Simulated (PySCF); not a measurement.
Input for PySCF:
```python
from pyscf import gto, scf, solvent

mol = gto.Mole()
mol.atom = '''
    O    -1.282020   -0.604343    0.046284
    Se   -0.015737    0.244394   -0.023268
    O     1.348902   -0.434332    0.052605
'''
mol.basis = '6-31g*'
mol.charge = 1
mol.spin = 1
mol.verbose = 4
mol.build()

mf = scf.UHF(mol)
mf.kernel()
```

**Question.** Estimate the HOMO energy that PySCF with HF/6-31G* returns for this input.

**Answer.** -20.47 eV

**Question.** Estimate the number of basis functions that HF/6-31G* returns for this input.

**Answer.** 60

**Question.** What is the computed nuclear repulsion energy (HF/6-31G*)?

**Answer.** 201.4915 Eh

**Question.** Give the total energy at the level HF/6-31G*.

**Answer.** -2548.7179 Eh

**Question.** Predict the Mulliken (on the basis functions themselves) charges in atom order from HF/6-31G*.

**Answer.** O1 -0.27, Se2 1.54, O3 -0.27

**Question.** Predict the <S^2> from HF/6-31G*.

**Answer.** 0.831

These values belong to the state on which the SCF converged, which isn't shown to be the lowest.
